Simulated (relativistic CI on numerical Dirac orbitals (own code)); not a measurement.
# What each ingredient does to the levels of Fm82+

Base calculation: Dirac-Coulomb-Breit CI, KLI orbitals optimised for each configuration, model QED (radiative potential, 1s self-energy scaled to tabulated hydrogen-like ionisation energies), unscaled Slater integrals.

Configurations in the expansion (outside the closed core [Ne]): 3s2 3p6, 3s2 3p5 3d, 3s 3p6 3d, 3s2 3p5 4s, 3s2 3p5 4p, 3s2 3p5 4d, 3s2 3p5 4f, 3s 3p6 4s, 3p6 3d2, 3p5 3d3, 3p5 3d2 4s, 3p5 3d2 4p, 3p5 3d2 4d, 3p5 3d2 4f, 3p6 3d 4s, 3p5 3d 4s2, 3p5 3d 4s 4p, 3p5 3d 4s 4d, 3p5 3d 4s 4f. Double excitations out of closed p, d and f shells are left out; levels of such configurations are missing from the list, as are those of other unlisted configurations, and high levels can miss mixing partners.

Variants: (1) valence Slater integrals scaled by 0.9; (2) Breit term removed; (3) non-relativistic limit. Shifts of the energy above 3s2 3p6 1S_0, in eV, for the lowest level and the first level of each name with at least 55 % of one term (blank where a level changes its place among those of its configuration and J or its character, or is not in the variant):

| Level | Base | Δ(1) | Δ(2) | Δ(3) |
| --- | --- | --- | --- | --- |
| 3s2 3p6 1S_0 | 0.00 | 0.00 | 0.00 | 0.00 |
| 3s2 3p5 3d 3P°_0 | 353.47 | +3.11 | +1.78 | -36.95 |
| 3s2 3p5 3d 3P°_1 | 372.08 | +1.31 | +3.27 | -55.55 |
| 3s2 3p5 3d 3F°_4 | 678.60 | +1.25 | +11.19 | -349.24 |
| 3s2 3p5 3d 3D°_3 | 703.52 | -1.08 | +9.54 |  |
| 3s2 3p5 3d 1P°_1 | 746.84 | -5.37 | +9.11 |  |
| 3s2 3p5 3d 3F°_2 | 1929.20 | +1.31 | +19.94 |  |
| 3s 3p6 3d 3D_1 | 2291.80 | +0.88 | +5.83 | -1694.31 |
| 3s 3p6 3d 3D_2 | 2303.03 | -0.28 | +6.92 | -1705.54 |
| 3s 3p6 3d 3D_3 | 2606.56 | +0.91 | +12.91 | -2009.07 |
| 3s 3p6 3d 1D_2 | 2628.39 | -1.24 | +11.93 | -2006.71 |
| 3p6 3d2 3F_2 | 4607.95 | +0.96 | +12.77 | -3396.06 |
| 3p6 3d2 3P_0 | 4646.65 | -2.56 | +9.79 | -3413.37 |
| 3s2 3p5 4s 3P°_2 | 4646.70 | +0.23 | +9.41 |  |

At this charge energies of transitions that change n are usually good to better than 1 %, and those within a shell (Δn = 0) to a few per cent.

Ionisation energy from the two ground configurations alone: base 11849.2 eV; Breit term removed 11866.8 eV. The NIST ASD value (theoretical) is 11850 eV.

LS names give the leading component of a level, which can be under half, so a name can repeat, a term be missing and a line seem to break the LS rules.

Timing: 4 timed runs behind this took 0.54 to 1.2 s of wall time each, on one thread of Intel Xeon 6975P-C (Granite Rapids). The hosts were shared with other jobs, which can slow a run.
